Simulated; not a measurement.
Consider the substitution at a C–Si bond: `C#CC[SiH3]` + H₂Se → `C#CC[SeH]` + SiH₄.

Calculated with an electronic-structure code (gas phase, PBE0-D4/def2-TZVP geometries, no zero-point term in ΔE). CCSD(T)/CBS is the MP2 limit (def2-TZVPP, def2-QZVPP) plus CCSD(T) − MP2 in def2-TZVPP, frozen cores. This one scheme is used for every species. Functionals use def2-TZVPP. B3LYP here is the variant with VWN-RPA as its local correlation; programs differ in this. For Se outer-core shells are correlated without core-valence functions, which leaves a few kJ/mol of doubt a bond. Scalar relativity is left out up to krypton. Each species was taken in one conformer, which may not be the lowest.

Problem. Is it downhill or uphill in electronic energy at CCSD(T)/CBS, and by how much? (Estimate.)

Solution. The program gave: Uphill: ΔE = +49.4 kJ/mol.

Problem. What do these levels give: LDA (SPW92), revPBE-D4, B97M-V, BLYP, r2SCAN, B3LYP, r2SCAN0, BHLYP, MP2/def2-SVP, HF/def2-QZVPP, MP2/def2-QZVPP, CCSD/CBS(def2)? (Best estimate.)

Solution. The calculation gave: LDA (SPW92) 54.0, revPBE-D4 45.1, B97M-V 51.9, BLYP 43.1, r2SCAN 51.7, B3LYP 46.8, r2SCAN0 53.6, BHLYP 49.9, MP2/def2-SVP 51.6, HF/def2-QZVPP 49.4, MP2/def2-QZVPP 47.5, CCSD/CBS(def2) 50.6 kJ/mol.

Largest T1 diagnostic among the species: 0.012.

From BLYP to BHLYP (50 % exact exchange), in def2-TZVPP and without D4, ΔE moves by +6.8 kJ/mol. Leaving LDA and LC-ωPBE aside and taking each functional with its dispersion term where it has one, the values, not all of them listed here, spread over 10.8 kJ/mol, from BLYP-D4 to r2SCAN0-D4. LDA lies +6.5 kJ/mol from PBE without D4.

Wall-clock times of runs on species here (3 to 10 atoms): BLYP-D4/def2-TZVPP single point (4 runs), 0.5 to 2.6 s each; CCSD(T)/def2-SVP single point (4 runs), 0.15 to 6 s each; CCSD(T)/def2-QZVPP single point (2 runs), 7.5 to 12 s each; PBE0-D4/def2-TZVP vibrational analysis (4 runs), 4.5 s to 2.4 min each. They ran on 2 threads of various AMD EPYC and Arm Neoverse processors (where recorded). Some hosts were shared, and the program was a development build.
